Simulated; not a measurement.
C2H6AlN can be A, `C=[C](N)[AlH2]`, or B, `C[C](=N)[AlH2]`.

Calculated with an electronic-structure code (gas phase, PBE0-D4/def2-TZVP geometries, no zero-point term in ΔE). CCSD(T)/CBS is the MP2 limit (def2-TZVPP, def2-QZVPP) plus CCSD(T) − MP2 in def2-TZVPP, frozen cores. Functionals use def2-TZVPP. One conformer a species, not always the lowest.

A:

```xyz
10

C    -1.150   -0.835   -0.041
C     0.061   -0.247    0.040
N     1.238   -0.961    0.131
Al   -0.014    1.697    0.083
H    -1.281   -1.916   -0.085
H    -2.053   -0.239   -0.051
H     2.090   -0.495   -0.124
H     1.219   -1.938   -0.121
H     1.330    2.550    0.057
H    -1.440    2.384    0.110
```

B:

```xyz
10

C     1.0167    0.0529    1.0914
C    -0.1689   -0.2787    0.2370
N    -0.9848   -1.1638    0.6689
Al   -0.5545    0.5660   -1.5180
H     1.9480   -0.1302    0.5454
H     1.0109   -0.5425    2.0071
H     1.0189    1.1167    1.3503
H    -1.7558   -1.3156    0.0138
H    -1.8805    0.0151   -2.1972
H     0.3501    1.6801   -2.1985
```

(1) Which is lower in electronic energy at CCSD(T)/CBS, and by how much? (Best estimate.)

(2) Give E(B) − E(A) in kJ/mol with r2SCAN-D4, PBE0-D4, CCSD/def2-TZVPP, LDA (SPW92), CCSD(T)/def2-SVP, MP2/def2-TZVPP, B2PLYP. (Estimate.)

(3) Does the order hold for the free energy at 298.15 K (harmonic terms from PBE0-D4)? (Best estimate.)

Largest T1 diagnostic: 0.012.

Answers

(1) Computed: A, by 7.1 kJ/mol.

(2) The calculation gave: r2SCAN-D4 14.4, PBE0-D4 14.0, CCSD/def2-TZVPP 3.7, LDA (SPW92) 25.2, CCSD(T)/def2-SVP -4.3, MP2/def2-TZVPP 8.0, B2PLYP 8.7. The order is the other way round with CCSD(T)/def2-SVP.

(3) The program gave: Yes: G(B) − G(A) = +4.9 kJ/mol, for one conformer each.

At CCSD(T), def2-SVP lies −11.4 kJ/mol from the extrapolated value and def2-TZVPP −3.8 kJ/mol. From BLYP to BHLYP (50 % exact exchange), in def2-TZVPP and without D4, E(B) − E(A) moves by +3.7 kJ/mol.

Wall times of runs on species here (10 atoms): CCSD(T)/def2-SVP single point (2 runs), 3.3 to 3.5 s each; PBE0-D4/def2-TZVPP single point (2 runs), 3.4 to 3.5 s each; r2SCAN-D4/def2-TZVPP single point (2 runs), 6.5 s each; PBE0-D4/def2-TZVP relaxation (2 runs), 33 to 59 s each; CCSD(T)/def2-TZVPP single point (2 runs), 82 to 87 s each; PBE0-D4/def2-TZVP vibrational analysis (2 runs), 2.6 to 2.7 min each. They ran on 2 threads of Arm Neoverse V1. The hosts were shared with other jobs. The program was a development build.
